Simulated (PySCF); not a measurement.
These 3 structures share the formula C7H4ClO2 (doublet state). Computed with PBE0-D3(BJ)/def2-SVP geometry optimisation, gas phase in PySCF 2.14.0. Energies are electronic, without zero-point or thermal terms, for one conformer each. No frequencies were run at this level. Point groups hold within 0.08 Å. The open-shell SCF solutions weren't tested for stability.

Problem. Rank from lowest to highest electronic energy at this level (kJ/mol).
A. `[O]C(=O)C1=CC=C(Cl)C=C1` [radical]
B. `[O:1]=[C:2]([OH:3])[c:4]1[cH:5][c:6][c:7]([Cl:8])[cH:9][cH:10]1` (doublet state) with O1–C2–O3–H 0°, O1–C2–C4–C5 0°
C. `[O:1]=[C:2]([OH:3])[c:4]1[c:5][cH:6][c:7]([Cl:8])[cH:9][cH:10]1` (doublet state) with O1–C2–O3–H 0°, O1–C2–C4–C5 0°

Solution. A (0.0), B (23.2), C (24.7).

As drawn, the highest has an O–H bond, which the lowest lacks. Neighbours under 21 kJ/mol apart (O=C(O)c1c[c]c(Cl)cc1 and O=C(O)c1[c]cc(Cl)cc1) can change places with a better method, another conformer or zero-point energy. All arise from one parent by loss of a hydrogen atom ([O]C(=O)c1ccc(Cl)cc1: H removed from O; O=C(O)c1c[c]c(Cl)cc1: H removed from aryl C; O=C(O)c1[c]cc(Cl)cc1: H removed from aryl C), so the differences are those of the electronic X–H dissociation energies at this level.

| SMILES | E (Eh) | E rel (kJ/mol) | dipole (D) | point group | A, B, C (MHz) | ⟨S²⟩ |
| --- | --- | --- | --- | --- | --- | --- |
| [O]C(=O)c1ccc(Cl)cc1 | -878.69163 | 0.0 | 2.88 | C2v | 4076, 557.6, 490.5 | 0.757 |
| O=C(O)c1c[c]c(Cl)cc1 | -878.68279 | 23.2 | 2.27 | Cs | 4065, 553.4, 487.1 | 0.762 |
| O=C(O)c1[c]cc(Cl)cc1 | -878.68223 | 24.7 | 2.13 | Cs | 4069, 551.2, 485.5 | 0.762 |

Run times: 3 timed runs behind this (PBE0-D3(BJ)/def2-SVP geometry optimisation; inputs of 14 atoms) took 93 s to 8 min of wall time each, on one thread (processor not recorded).
